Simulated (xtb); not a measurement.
xtb input (GFN-FF):

```bash
xtb mol.xyz --gfnff --opt tight --chrg 0 --uhf 0
```
mol.xyz:
```
3

Ce     0.03012061     0.11674394     0.06311821
O      1.18509916    -0.17020471    -1.31438552
O     -1.40347359    -0.67618887     0.85677852
```

Output:

```
           -------------------------------------------------
          |                Calculation Setup                |
           -------------------------------------------------

          ==================== Thresholds ====================
          CN  :   150.00000
          rep :   500.00000
          disp:  2500.00000
          HB1 :   250.00000
          HB2 :   450.00000

          Pauling EN used:
          Z : 8  EN :  3.44
          Z :58  EN :  1.12
          electric field strengths (au): 0.000

           -------------------------------------------------
          |           Force Field Initialization            |
           -------------------------------------------------

          distances ...
          ----------------------------------------
          generating topology and atomic info file ...
          pair mat ...
          computing topology distances matrix with Floyd-Warshall algo ...
          making topology EEQ charges ...
          #fragments for EEQ constrain: 1
          ----------------------------------------
          generating topology and atomic info file ...
          pair mat ...
          computing topology distances matrix with Floyd-Warshall algo ...
          making topology EEQ charges ...
          #fragments for EEQ constrain: 1
          rings ...
          # BATM   0
          # H in HB   0
          doing iterative Hueckel for 2 subsystem(s) ...

  atom   neighbors  erfCN metchar sp-hybrid imet pi  qest     coordinates
    1  Ce      2    1.93   0.00         1    2    0   0.503    0.056920    0.220614    0.119276
    2  O       1    0.98   0.00         2    0    0  -0.252    2.239513   -0.321640   -2.483829
    3  O       1    0.98   0.00         2    0    0  -0.252   -2.652181   -1.277812    1.619077

          #atoms :   3
          #bonds :   2
          #angl  :   1
          #tors  :   0
          #nmol  :   1
          #optfrag :   1
           -------------------------------------------------
          |                   G F N - F F                   |
          |          A general generic force-field          |
          |                  Version 1.0.3                  |
           -------------------------------------------------
          Number of HB bonds (bound hydrogen)     0
          Number of HB bonds (unbound hydrogen)   0
          Number of XB bonds                      0

 E+G (total)                   0 d,  0 h,  0 min,  0.000 sec
 distance/D3 list               ...        0 min,  0.000 sec (  0.967%)
[...]
     iter. time                 ...        0 min,  0.000 sec
 * total energy  :    -0.5158082 Eh     change       -0.8952554E-08 Eh
   gradient norm :     0.0000007 Eh/α   predicted    -0.6290979E-08 ( -29.73%)
   displ. norm   :     0.0000770 α      lambda        0.4429467E-08
   maximum displ.:     0.0000632 α      in ANC's #1, #2, #3, ...

   *** GEOMETRY OPTIMIZATION CONVERGED AFTER 10 ITERATIONS ***

------------------------------------------------------------------------
 total energy gain   :        -0.0081527 Eh       -5.1159 kcal/mol
 total RMSD          :         0.6421852 a0        0.3398 Å
 total power (kW/mol):        -2.1404990 (step)********** (real)
------------------------------------------------------------------------

 ANCopt (total)                0 d,  0 h,  0 min,  0.002 sec
 optimizer setup                ...        0 min,  0.000 sec (  8.118%)
 model hessian                  ...        0 min,  0.000 sec ( 10.195%)
 ANC generation                 ...        0 min,  0.000 sec ( 10.638%)
 coordinate transformation      ...        0 min,  0.000 sec (  2.331%)
 single point calculation       ...        0 min,  0.000 sec ( 13.711%)
 optimization log               ...        0 min,  0.000 sec ( 13.050%)
 hessian update                 ...        0 min,  0.000 sec (  1.308%)
 rational function              ...        0 min,  0.000 sec ( 16.967%)

================
 final structure:
================
3
 xtb: 6.7.1
Ce          -0.06275863078948       -0.24324505244941       -0.13151167234567
O            1.38532862004466        0.03985083871195       -1.34606172685755
O           -1.51082380925517       -0.52625542626254        1.08308460920322

 Bond Distances (Angstroems)
 ---------------------------
Ce1-O2=1.9111        Ce1-O3=1.9111        O2-Ce1=1.9111        O3-Ce1=1.9111
 Ce O  Rav=1.9111 sigma=0.0000  Rmin=1.9111  Rmax=1.9111     2

 selected bond angles (degree)
 --------------------
O3-Ce1-O2=180.00

 selected dihedral angles (degree)
 ---------------------------------

           -------------------------------------------------
          |                Final Singlepoint                |
           -------------------------------------------------
         :::::::::::::::::::::::::::::::::::::::::::::::::::::
         ::                     SUMMARY                     ::
         :::::::::::::::::::::::::::::::::::::::::::::::::::::
         :: total energy              -0.515808249665 Eh    ::
         :: gradient norm              0.000000737618 Eh/a0 ::
         ::.................................................::
         :: bond energy               -0.323006952393 Eh    ::
         :: angle energy               0.000000000016 Eh    ::
         :: torsion energy             0.000000000000 Eh    ::
         :: repulsion energy           0.003419984587 Eh    ::
         :: electrostat energy        -0.195546316957 Eh    ::
         :: dispersion energy         -0.000674964918 Eh    ::
         :: HB energy                  0.000000000000 Eh    ::
         :: XB energy                  0.000000000000 Eh    ::
         :: bonded atm energy          0.000000000000 Eh    ::
         :: external energy            0.000000000000 Eh    ::
         :: add. restraining           0.000000000000 Eh    ::
         :: total charge               0.000000000000 e     ::
         :::::::::::::::::::::::::::::::::::::::::::::::::::::

           -------------------------------------------------
          |                Property Printout                |
           -------------------------------------------------

molecular dipole:
                 x           y           z       tot (Debye)
 q only:       -0.000      -0.000      -0.000       0.000
           -------------------------------------------------
          |                Geometry Summary                 |
           -------------------------------------------------

      molecular mass/u    :      172.1145406
   center of mass at/Å    :       -0.0627566      -0.2432371      -0.1315074
  moments of inertia/u·Å² :        0.6471627E-07   0.1168671E+03   0.1168671E+03
rotational constants/cm⁻¹ :        0.2604852E+09   0.1442462E+00   0.1442462E+00

 * 2 selected distances

     #   Z          #   Z                                           value/Å
     1  58 Ce       2   8 O                                       1.9110815 (max)
     1  58 Ce       3   8 O                                       1.9110815 (min)

 * 1 distinct bonds (by element types)

   Z      Z             #   av. dist./Å        max./Å        min./Å
   8 O   58 Ce          2     1.9110815     1.9110815     1.9110815

optimized geometry written to: xtbopt.xyz

           -------------------------------------------------
          | TOTAL ENERGY               -0.515808249665 Eh   |
          | GRADIENT NORM               0.000000737618 Eh/α |
           -------------------------------------------------
########################################################################
[WARNING] Runtime exception occurred
-1- gfnff_setup: Could not read topology file.
########################################################################

------------------------------------------------------------------------
------------------------------------------------------------------------
 total:
 SCF:
 ANC optimizer:
Note: The following floating-point exceptions are signalling: IEEE_UNDERFLOW_FLAG IEEE_DENORMAL
normal termination of xtb
```
